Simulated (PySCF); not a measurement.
**Computed properties of I₃Si, SMILES I[Si](I)I**

I3Si, SMILES I[Si](I)I (connectivity only; charge and spin as stated), charge +1, multiplicity 1. Geometry: B3LYP-D3(BJ)/def2-SVP. The multiplicity is an assumed one; no other spin state was optimised. The isomer is the one that the SMILES or the coordinates give; other isomers of the formula were not compared. The def2 effective core potentials stand for the cores of I; spin–orbit coupling is left out. The values are those of a single conformer. All values are computed for the isolated molecule unless a solvent is named; none is compared with measurement here.

**Structure.** The optimised structure has D3h symmetry. All 6 harmonic modes at B3LYP-D3(BJ)/def2-SVP (PySCF) are real, so it is a minimum. With heavy atoms numbered as in [I:1][Si:2]([I:3])[I:4], the three Si–I bonds are equal by symmetry, at 2.367 Å.

**Vibrations.** The strongest infrared lines (harmonic, unscaled, degenerate partners summed) lie at 488 cm⁻¹ (247 km/mol, Si 88 %, I 12 %), 155 cm⁻¹ (2 km/mol, Si 93 %), 79 cm⁻¹ (1 km/mol, I 95 %). The softest mode is at 79 cm⁻¹ and the zero-point energy is 2.1 kcal/mol.

**Electronic structure.** B3LYP/def2-TZVP (PySCF) places the frontier levels at -12.24 and -8.07 eV, a gap of 4.17 eV and a mean polarisability of 119.7 bohr³. PBE/def2-TZVP (PySCF) at the same geometry gives -11.37 and -8.57 eV, so its gap is 1.37 eV narrower. An orbital gap is neither the optical nor the fundamental gap.

**Excitations.** TDDFT-B3LYP/def2-SVPD (PySCF) has S1 at 3.11 eV (399 nm, f = 0.000, dark); the most intense of the 10 singlets computed lies at 4.25 eV (f = 0.22). Strengths of degenerate partners are summed. T1 (TDA) is at 2.97 eV. TDDFT-PBE/def2-SVPD (PySCF) puts S1 at 2.81 eV. With B3LYP no vertical singlet excitation falls in the visible range (under 3.1 eV), S1 lying just above it; with PBE S1 falls inside it, but is dark.
